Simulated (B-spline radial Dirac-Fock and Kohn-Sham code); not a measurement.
Conversion-electron coefficients: No, 375 keV

Z = 102 (nobelium), transition energy 375 keV. Method: a Dirac-Hartree-Slater potential of the neutral atom with a Latter tail (no hole, which puts coefficients of high multipoles low close above an edge), finite nucleus with surface currents. Computed with a radial finite-basis atomic code. Subshells that would emit electrons below 1 keV are left out.

Input of the calculation (task.json; shells as n, l, electrons):

```json
{"items": [{
  "Z": 102,
  "q": 0,
  "cfg": [[1, 0, 2], [2, 0, 2], [2, 1, 6], [3, 0, 2], [3, 1, 6], [3, 2, 10], [4, 0, 2], [4, 1, 6], [4, 2, 10], [4, 3, 14], [5, 0, 2], [5, 1, 6], [5, 2, 10], [5, 3, 14], [6, 0, 2], [6, 1, 6], [7, 0, 2]],
  "A": 259,
  "rrms": 5.8989,
  "do": "conversion",
  "gamma": [375.0],
  "edges": {"K": 150010.3, "L1": 29276.55, "L2": 28426.04, "L3": 21881.19, "M1": 7650.23, "M2": 7241.51, "M3": 5689.01, "M4": 5036.75, "M5": 4742.06, "N1": 2070.21, "N2": 1875.64, "N3": 1448.15, "N4": 1138.58, "N5": 1063.13, "N6": 653.8, "N7": 632.38, "O1": 482.14, "O2": 399.7, "O3": 286.39, "O4": 164.84, "O5": 148.08, "P1": 68.39}
}]}
```

Command: `python xray2_run.py task.json out`

```
subshell  electron energy (keV)        E2        E3        E4        M3        M4
       K                 224.99    0.0640     0.156     0.347      4.12      7.29
      L1                 345.72    0.0192     0.106     0.473      1.95      5.82
      L2                 346.57    0.0547     0.475      2.59     0.485      1.81
      L3                 353.12    0.0137    0.0822     0.389     0.600      4.30
      M1                 367.35   0.00518    0.0316     0.153     0.548      1.77
      M2                 367.76    0.0153     0.139     0.794     0.146     0.572
      M3                 369.31   0.00413    0.0252     0.122     0.194      1.47
      M4                 369.96  7.05e-05  0.000623    0.0168   0.00405    0.0394
      M5                 370.26  2.60e-05  0.000522   0.00800  0.000825    0.0266
      N1                 372.93   0.00151   0.00947    0.0467     0.162     0.531
      N2                 373.12   0.00439    0.0404     0.233    0.0428     0.170
      N3                 373.55   0.00120   0.00738    0.0357    0.0575     0.441
      N4                 373.86  2.37e-05  0.000210   0.00576   0.00138    0.0136
      N5                 373.94  8.56e-06  0.000177   0.00274  0.000282   0.00920
      N6                 374.35  4.29e-08  4.69e-07  3.49e-06  9.98e-07  3.11e-05
      N7                 374.37  4.79e-08  2.15e-07  3.43e-06  9.96e-08  3.79e-06
   total                            0.186      1.09      5.32      8.41      24.7
```

Q: For a pure E3 transition, what fraction of decays emits a photon?

A: 1/(1 + α) = 0.478 with the total α = 1.09; the total includes the outer subshells that are not listed.
